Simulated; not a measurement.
Reactions of C₂H₈S₂Sn, SMILES `C[S][SnH2][S]C`.

Computed with an electronic-structure code on PBE0-D4/def2-TZVP structures; ΔE is electronic, products minus reactants. CCSD(T)/CBS is the MP2 limit (def2-TZVPP, def2-QZVPP) plus CCSD(T) − MP2 in def2-TZVPP, frozen cores. This one scheme is used for every species, atoms too. No spin–orbit coupling; open shells (•) take unrestricted orbitals. Spin–orbit coupling would lower the free atoms: a little for C, S; strongly for Sn. def2 core potentials past Kr. Bonds to Sn, Zr are less sure, by a few kJ/mol each and by 10 to 20 or more in all where they break to atoms, as the def2 sets lack core-valence functions. Each species was taken in one conformer, which may not be the lowest. Close contacts that the SMILES don't draw, and that count in the energies: H···Zr 2.61 Å in `C[S][Zr]([F])([F])[Cl]`.

```
                                                                                 reaction  CCSD/CBS(def2) (eV)  CCSD(T)/CBS(def2) (eV)
                    `C[S][SnH2][S]C` + `C[S][Sn][Cl]` → `C[S][SnH2][Cl]` + `C[S][Sn][S]C`                 0.21                    0.20
                                              `C[S][SnH2][S]C` → 2 C• + 8 H• + 2 S• + Sn•                43.36                   44.04
            `C[S][SnH2][S]C` + `CO[SiH](F)[SiH3]` → `C[O][SnH2][S]C` + `CS[SiH](F)[SiH3]`                 0.91                    0.88
                  `C[S][SnH2][S]C` + `C[CH2][SnH3]` → `C[S][SnH2][CH3]` + `CS[CH2][SnH3]`                 0.71                    0.71
`C[S][SnH2][S]C` + `[F][Zr]([F])([Cl])[Cl]` → `C[S][SnH2][Cl]` + `C[S][Zr]([F])([F])[Cl]`                 0.37                    0.36
```

Largest T1 diagnostic: 0.017, for `[F][Zr]([F])([Cl])[Cl]`.

Wall-clock times of runs on species here (5 to 13 atoms): PBE0-D4/def2-TZVPP single point (12 runs), 1.6 to 8.5 s each on 2 to 4 threads, plus one NVIDIA H100 GPU for 4 of the runs; PBE0-D4/def2-TZVP vibrational analysis (7 runs), 24 s to 5.9 min each on 2 to 4 threads, plus one NVIDIA H100 GPU for 2 of the runs. They ran on various AMD EPYC, Arm Neoverse and Intel Xeon processors (where recorded). Some hosts and some GPUs were shared with other jobs. The program was a development build.
